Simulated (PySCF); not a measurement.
C6H8CuNSe: core ionisation energies

Cu(py)(SeMe), C6H8CuNSe (singlet state).
Geometry (PBE0-D3(BJ)/def2-SVP, Å), atoms numbered from 1 in this order:
```
atom  x, y, z in Å
Cu1    0.085   -0.447   -1.522
N2     0.154   -0.485    0.416
C3    -0.827   -1.071    1.118
C4    -0.825   -1.117    2.507
C5     0.234   -0.530    3.195
C6     1.252    0.079    2.466
C7     1.174    0.078    1.078
H8    -1.638   -1.516    0.537
H9    -1.645   -1.607    3.034
H10    0.265   -0.548    4.287
H11    2.103    0.551    2.961
H12    1.953    0.540    0.467
Se13   0.031   -0.487   -3.770
C14   -0.509    1.374   -4.113
H15   -1.501    1.588   -3.693
H16   -0.555    1.509   -5.203
H17    0.221    2.087   -3.705
```

Method used: PySCF, delta-SCF UKS SCAN, pcX-2 on the ionised atom (unc-x2c-TZVPall on a metal), pcseg-1 elsewhere, spin-free X2C. These are vertical core ionisation energies against the vacuum level, from separate self-consistent calculations with and without the core hole.

Question: List the computed XPS lines with their assignment.

Answer: 
```csv
atom(s),environment,level,binding energy (eV),2p1/2 (eV),count
Cu1,copper bonded to N and Se,Cu 2p3/2,937.20,957.85,1
C14,carbon bonded to Se and 3 H,C 1s,289.65,–,1
```

Question: What is the longest wavelength that can ionise Cu 2p3/2 of Cu1 vertically?

Answer: λ = hc/E = 12398.42 eV Å / 937.20 eV = 13.229 Å.

Question: Which photon energy gives electrons from Cu 2p3/2 of Cu1 a kinetic energy of 200 eV, and what is their de Broglie wavelength?

Answer: hν = 937.20 + 200 = 1137.20 eV, recoil neglected; λ = 12.264 Å/√(E/eV) = 0.87 Å.

The list is incomplete; no value stands for C 1s of C3, C4, C5, C6, C7 (hole states with ⟨S²⟩ of 1 or more are left out). For 2p shells one spin-free hole was relaxed; a mean-field spin–orbit operator and the ground-state splitting of the three 2p orbitals were then diagonalised within the shell. The shell's mean is (2 × 2p3/2 + 2p1/2)/3, and the degeneracies 2j + 1 give areas of 2:1. 2p1/2 minus 2p3/2 (ligand field included): Cu 20.65 eV. Satellites of the metal's 2p lines aren't described. No level of nitrogen or selenium is listed. Geometry: PBE0-D3(BJ)/def2-SVP; no solvent, vibrations or thermal averaging. Metal 2p energies of this one-determinant scheme are less reliable than its 1s energies.

Cost: the PySCF run behind this (17 atoms in its input) took 2.1 min on 2 threads of AMD EPYC 9R45, with a peak memory of 1.2 GiB. The host was shared, so the time is rough.
